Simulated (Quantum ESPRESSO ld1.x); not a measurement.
Md0.75+, 100.25 electrons, occupied as [Kr] 4d10 4f14 5s2 5p5.25 5d10 5f13 6s2 6p6 7s2 (fractional occupations, a model configuration).

Calculated with ld1.x of Quantum ESPRESSO 7.5: non-relativistic Kohn-Sham, LDA (Slater exchange, Perdew-Zunger correlation), spin-unpolarised, spherical densities, point nucleus; relativity is left out, which matters for an element this heavy.

Energy parts (eV):
part                       energy
total                  -871241.27
kinetic                 871023.47
electron-nucleus      -2067100.97
Hartree                 338341.48
exchange-correlation    -13505.24

Orbitals (lengths in bohr, moments of r in powers of bohr; <r^-3> diverges for s and p1/2; r(max) is where P^2 peaks):
[
 {"orbital": "1s", "occ.": "2", "eigenvalue (eV)": "-121892.514", "<r>": "0.01497", "r(max)": "0.010", "<r^-3>": "-", "<r^4>": "2.252e-07"},
 {"orbital": "2s", "occ.": "2", "eigenvalue (eV)": "-21553.218", "<r>": "0.06242", "r(max)": "0.054", "<r^-3>": "-", "<r^4>": "0.00003469"},
 {"orbital": "2p", "occ.": "6", "eigenvalue (eV)": "-20924.797", "<r>": "0.05257", "r(max)": "0.042", "<r^-3>": "37650", "<r^4>": "0.00002137"},
 {"orbital": "3s", "occ.": "2", "eigenvalue (eV)": "-5602.530", "<r>": "0.1543", "r(max)": "0.144", "<r^-3>": "-", "<r^4>": "0.001083"},
 {"orbital": "3p", "occ.": "6", "eigenvalue (eV)": "-5287.433", "<r>": "0.1459", "r(max)": "0.134", "<r^-3>": "8698", "<r^4>": "0.0009299"},
 {"orbital": "3d", "occ.": "10", "eigenvalue (eV)": "-4696.660", "<r>": "0.1259", "r(max)": "0.105", "<r^-3>": "1600", "<r^4>": "0.0005812"},
 {"orbital": "4s", "occ.": "2", "eigenvalue (eV)": "-1484.995", "<r>": "0.3239", "r(max)": "0.311", "<r^-3>": "-", "<r^4>": "0.01957"},
 {"orbital": "4p", "occ.": "6", "eigenvalue (eV)": "-1334.517", "<r>": "0.3218", "r(max)": "0.306", "<r^-3>": "2351", "<r^4>": "0.01970"},
 {"orbital": "4d", "occ.": "10", "eigenvalue (eV)": "-1052.009", "<r>": "0.3146", "r(max)": "0.292", "<r^-3>": "402.7", "<r^4>": "0.01944"},
 {"orbital": "4f", "occ.": "14", "eigenvalue (eV)": "-656.198", "<r>": "0.2954", "r(max)": "0.243", "<r^-3>": "109.3", "<r^4>": "0.01735"},
 {"orbital": "5s", "occ.": "2", "eigenvalue (eV)": "-330.806", "<r>": "0.6508", "r(max)": "0.624", "<r^-3>": "-", "<r^4>": "0.3118"},
 {"orbital": "5p", "occ.": "5.25", "eigenvalue (eV)": "-268.856", "<r>": "0.6726", "r(max)": "0.634", "<r^-3>": "612.3", "<r^4>": "0.3653"},
 {"orbital": "5d", "occ.": "10", "eigenvalue (eV)": "-158.359", "<r>": "0.7305", "r(max)": "0.671", "<r^-3>": "89.90", "<r^4>": "0.5474"},
 {"orbital": "5f", "occ.": "13", "eigenvalue (eV)": "-26.554", "<r>": "0.9650", "r(max)": "0.769", "<r^-3>": "14.52", "<r^4>": "2.438"},
 {"orbital": "6s", "occ.": "2", "eigenvalue (eV)": "-49.170", "<r>": "1.475", "r(max)": "1.33", "<r^-3>": "-", "<r^4>": "8.591"},
 {"orbital": "6p", "occ.": "6", "eigenvalue (eV)": "-32.028", "<r>": "1.660", "r(max)": "1.46", "<r^-3>": "89.02", "<r^4>": "14.57"},
 {"orbital": "7s", "occ.": "2", "eigenvalue (eV)": "-8.027", "<r>": "3.920", "r(max)": "3.46", "<r^-3>": "-", "<r^4>": "433.9"}
]

The highest occupied level is 7s at -8.027 eV. Virial ratio -V/T = 2.00025.

Timing: the run behind this took 1.1 s of wall time on one thread (processor not recorded).
